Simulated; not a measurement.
C₂H₈AlFSi, SMILES `C[CH]([AlH2])[SiH2]F`. Charge 0, multiplicity 1.

```
atom   x (Å)   y (Å)   z (Å)
  C1   1.171  -0.838   0.903
  C2  -0.214  -0.467   0.362
 Al3  -0.367  -0.352  -1.657
 Si4  -0.754   1.268   0.506
  F5  -0.912   1.577  -1.157
  H6   1.943  -0.158   0.533
  H7   1.464  -1.843   0.588
  H8   1.217  -0.820   1.995
  H9  -0.990  -1.141   0.738
 H10  -1.684  -0.908  -2.346
 H11   0.992  -0.159  -2.453
 H12  -2.105   1.571   1.030
 H13   0.240   2.270   0.959
```

Problem. List the harmonic frequencies (cm⁻¹, unscaled) at PBE0-D4/def2-TZVP. (Best estimate.)

Solution. The program gave: 66, 162, 184, 215, 240, 370, 408, 452, 552, 582, 608, 700, 707, 740, 764, 867, 891, 961, 987, 1071, 1082, 1279, 1414, 1485, 1506, 1914, 1920, 2246, 2259, 3035, 3076, 3096, 3110.

Problem. Is this a minimum?

Solution. Yes, all 33 modes are real.

Problem. Give the ideal-gas thermochemistry at 298.15 K and 1 bar (rigid rotor, harmonic oscillator; point group C1, symmetry number 1).

Solution. Zero-point energy 233.0 kJ/mol; H(298) − E = 256.4 kJ/mol; entropy 360.1 J/(mol·K), of which translation 167.0, rotation 113.6, vibration 79.5; G(298) − E = 149.1 kJ/mol. Modes under 100 cm⁻¹ are hindered rotations or soft bends, so the harmonic entropy is rough.

Wall times of runs on this molecule (13 atoms): PBE0-D4/def2-TZVP relaxation, 25 s; PBE0-D4/def2-TZVP vibrational analysis, 2.7 min. They ran on 4 threads (processor not recorded). The program was a development build.
